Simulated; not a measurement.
Results of a calculation; reference values are marked as such.
Problem. These are the eigenvalues of the occupied orbitals of an atom or ion with whole-number occupations (Ry). Level of theory: non-relativistic Kohn-Sham, PBE, spin-unpolarised, spherical densities, point nucleus (a radial shooting solver on a logarithmic mesh with Libxc functionals).

orbital  eigenvalue
1s        -8599.162
2s        -1514.277
2p        -1468.808
3s        -391.1686
3p        -368.5571
3d        -326.3070
4s        -102.7862
4p        -92.06770
4d        -72.00668
4f        -43.98288
5s        -22.97366
5p        -18.62710
5d        -10.92113
6s         -3.77089
6p         -2.59981
5f         -1.90178

Which element is it, and in what charge state? The configuration may be excited.

Solution. Z = 99, einsteinium, charge +2: Es2+ in [Rn] 5f11. The list shows which subshells hold electrons but not how many an open one holds; the 1s level, -4299.6 hartree, gives Z - s = 92.7 by -(Z - s)^2/2, which with screening narrows Z to a few neighbours, and the depths of the outer levels then fix element, charge and occupations together.

Run time: the calculation behind this took 0.28 s of wall time on one thread (processor not recorded).
